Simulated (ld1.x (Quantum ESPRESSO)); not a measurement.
Logarithmic derivatives: La (Z = 57), TM

La (Z = 57), norm-conserving Troullier–Martins (Kleinman–Bylander form), made with ld1.x (Quantum ESPRESSO) 7.5 (PBE, fully relativistic). Core [Kr] 4d10 5s2, reference 4f0 5p6 5d1 6s1.75 6p0 (charge +0.25). Waves: 6s (bound): rc 3.45 bohr; 5p (bound): rc 2.90 bohr; 5d (bound): rc 4.05 bohr; 4f (bound, empty): rc 1.20 bohr. Local part: all-electron potential smoothed inside 3.85 bohr (lloc = -2). Core correction: Bessel-smoothed model core, default radius (core density twice the valence density).

Open shells are filled in proportion to 2j + 1 (rel_dist='average').

The phase is arctan(r·u′/u) with u = r·R(r), unwrapped; energies in Ry, scanned from -4 to 5 Ry. A pole is an energy at which the radial function vanishes at the test radius. The pseudo phase is shifted by a multiple of π to meet the all-electron one at the reference energy, and phase errors are pseudo minus all-electron; the curves can meet again beyond the range given. Levels narrower than the energy grid can be missing from the lists of poles. n/a: not evaluated, since a narrow level or a reset projector energy made the automatic matching unsafe.

```
channel  radius (bohr)  reference energy (Ry)  poles, all-electron      poles, pseudo  unbroken range about the reference energy with phases within 0.05 rad  phase error 1 Ry above the reference energy (rad)
      s           4.37                  -0.35           0.32, 3.59   0.25, 1.11, 3.77                                                            -2.9 to 0.4                                             -0.192
   p1/2           4.37                  -1.87    -1.86, 0.85, 4.25  -1.86, 1.16, 4.88                                                             below -0.5                                             +0.010
   p3/2           4.37                  -1.69    -1.67, 0.96, 4.43  -1.67, 1.25, 4.97                                                             below -0.4                                             +0.015
   d3/2           4.37                  -0.33          -0.17, 2.08        -0.17, 2.45                                                              below 0.4                                             +0.243
   d5/2           4.37                  -0.31          -0.15, 2.12        -0.14, 2.48                                                              below 0.4                                             +0.226
   f5/2           4.37                  -0.43           1.38, 3.93               1.87                                                                    n/a                                                n/a
   f7/2           4.37                  -0.41           1.39, 3.94               1.88                                                                    n/a                                                n/a
```

Phases in the p3/2 channel:

```json
{"E (Ry)": "-4.00", "all-electron": "1.449", "pseudo": "1.449"}
{"E (Ry)": "-3.52", "all-electron": "1.440", "pseudo": "1.440"}
{"E (Ry)": "-3.04", "all-electron": "1.428", "pseudo": "1.428"}
{"E (Ry)": "-2.56", "all-electron": "1.411", "pseudo": "1.412"}
{"E (Ry)": "-2.08", "all-electron": "1.384", "pseudo": "1.384"}
{"E (Ry)": "-1.60", "all-electron": "-1.726", "pseudo": "-1.724"}
{"E (Ry)": "-1.12", "all-electron": "-1.821", "pseudo": "-1.817"}
{"E (Ry)": "-0.64", "all-electron": "-1.953", "pseudo": "-1.935"}
{"E (Ry)": "-0.16", "all-electron": "-2.669", "pseudo": "-2.431"}
{"E (Ry)": "0.32", "all-electron": "-4.416", "pseudo": "-4.249"}
{"E (Ry)": "0.80", "all-electron": "-4.671", "pseudo": "-4.606"}
{"E (Ry)": "1.28", "all-electron": "-4.777", "pseudo": "-4.718"}
{"E (Ry)": "1.76", "all-electron": "-4.888", "pseudo": "-4.795"}
{"E (Ry)": "2.24", "all-electron": "-5.208", "pseudo": "-4.896"}
{"E (Ry)": "2.72", "all-electron": "-7.248", "pseudo": "-5.211"}
{"E (Ry)": "3.20", "all-electron": "-7.679", "pseudo": "-7.244"}
{"E (Ry)": "3.68", "all-electron": "-7.780", "pseudo": "-7.677"}
{"E (Ry)": "4.16", "all-electron": "-7.832", "pseudo": "-7.777"}
{"E (Ry)": "4.64", "all-electron": "-7.870", "pseudo": "-7.828"}
```

Run time: the calculation behind this took 2.1 s on one thread (processor not recorded).
